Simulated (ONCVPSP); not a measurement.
# Es (Z = 99): one change to an ONCV potential, before and after

Es (Z = 99), optimised norm-conserving Vanderbilt (ONCV), made with ONCVPSP 4.0.1 (revPBE, scalar-relativistic). Core [Xe] 4f14 5d10, reference 5f11 6s2 6p6 7s2. Waves: 6s+7s: rc 2.25 bohr, ncon 4, nbas 7, qcut 6.6 1/bohr, 2 projectors; 6p: rc 1.70 bohr, ncon 5, nbas 8, qcut 4.1 1/bohr, 2 projectors, debl 2.3 Ha; d scattering state at 0.22 Ha: rc 1.75 bohr, ncon 4, nbas 7, qcut 4.8 1/bohr, 1 projector; 5f: rc 1.50 bohr, ncon 4, nbas 9, qcut 10.8 1/bohr, 2 projectors, debl 3.4 Ha. Local part: polynomial inside 1.20 bohr (lpopt 5, dvloc0 -1 Ha). Core correction: Teter function, fcfact 4.25, rcfact 1.45.

In the d channel the program set the typed energies aside and used 0.050 Ha.

Change: all radii but the core radius scaled by about 1.20 (s 2.70, p 2.04, d 2.10, f 1.80 bohr); local potential polynomial inside 1.44 bohr (lpopt 5, dvloc0 -1 Ha).

Cutoffs: the cutoffs (Ha) at which the residual kinetic energy of the hardest occupied pseudo-wave falls to 1 and 0.1 mHa per electron; they do not see the model core or the augmentation charge, which bear on the density cutoff. Errors are all-electron minus pseudo energies relative to the spin-unpolarised reference configuration.

Q: What does the change do?

A: The potential gets softer (57 Ha and 68 Ha → 43 Ha and 48 Ha); the bound ghost in s disappears; the lowest positive-energy flag moves from d at 35.3 eV to s at 2.1 eV; the number of tests with a reliable result goes from 4 to 3; of the 3 tests that both files solve, the error grows in 0 and shrinks in 1 by more than 15 % and 0.3 meV (median size 13.0 → 14.2 meV). A larger radius leaves more room for a smooth pseudo-wave, so fewer plane waves are needed.

```csv
quantity,base,changed
"cutoff, loose",57 Ha,43 Ha
"cutoff, tight",68 Ha,48 Ha
loose cutoff by channel,"s 13 Ha, p 57 Ha, f 50 Ha","s 9.2 Ha, p 38 Ha, f 43 Ha"
bound ghosts,s,none
GHOST(+) flags under 300 eV,"d at 35.3 eV, p at 89.1 eV","s at 2.1 eV, p at 157.2 eV"
tests with a reliable result,4 of 4,3 of 4
"error for 5f11 6s2 6p6 7s1, meV [ΔE 6.56 eV]",-4.8,-4.7
"error for 5f11 6s2 6p6 7s0, meV [ΔE 18.89 eV]",-13,-14
"error for 5f11 6s2 6p5 7s2, meV [ΔE 29.50 eV]",-72,-56
"rms error of d²Exc/dni dnj with the model core, mHa",1.68,2.10
```

 A true bound ghost makes a file unfit for plane-wave use even where its test errors are small: the radial tests pick states by their node count and pass the ghost by.

Of two timed runs behind this, the shorter took 9.2 s of wall time and the longer 9.8 s, on one thread (processor not recorded).
